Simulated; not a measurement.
CH4FIn (SMILES [CH3][InH][F]), singlet, geometry from GFN2-xTB (such geometries of metal compounds can be far from the true shape) (core potentials on In).

The program was given this input:
Input:
```yaml
crystal:
  periodic: [false, false, false]
  atoms:
    - {symbol: In, position_ang: [-0.15350119, -0.26329776, 0.05297559]}
    - {symbol: H, position_ang: [-0.67743416, -1.82103736, 0.56452933]}
    - {symbol: F, position_ang: [1.62891295, 0.01439645, 0.83612973]}
    - {symbol: C, position_ang: [-0.69839750, 1.52751485, -1.13006179]}
    - {symbol: H, position_ang: [-1.57088727, 2.01059071, -0.70049278]}
    - {symbol: H, position_ang: [-0.88237932, 1.25856071, -2.16574201]}
    - {symbol: H, position_ang: [0.18242722, 2.15881924, -1.03889533]}
basis:
  gaussian:
    orbitals: def2-SVPD
hamiltonian:
  xc: pbe0
```

**Question.** Give the total energy at the level PBE0/def2-SVPD.

**Answer.** -330.251868 Ha

**Question.** Estimate the number of basis functions that PBE0/def2-SVPD returns for this input.

**Answer.** 107
